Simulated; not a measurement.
At4+, configuration [Hg] 6p1. All-electron calculation, Dirac Kohn-Sham, BLYP, spin-unpolarised, spherical densities, finite nucleus; open shells fill j = l - 1/2 first; Fermi nuclear charge, rms radius 5.5391 fm. Program: a radial shooting solver on a logarithmic mesh with Libxc functionals.

X-ray form factor f0, the Fourier transform of the density (f0(0) = 81):

sin(theta)/lambda (1/angstrom),f0 (electrons)
0.05,80.281
0.1,78.250
0.15,75.234
0.2,71.634
0.25,67.809
0.3,64.010
0.4,56.996
0.5,50.990
0.6,45.931
0.8,37.976
1,31.870
1.25,25.826
1.5,21.274
2,15.942

The run behind this took 0.19 s of wall time on one thread (processor not recorded).
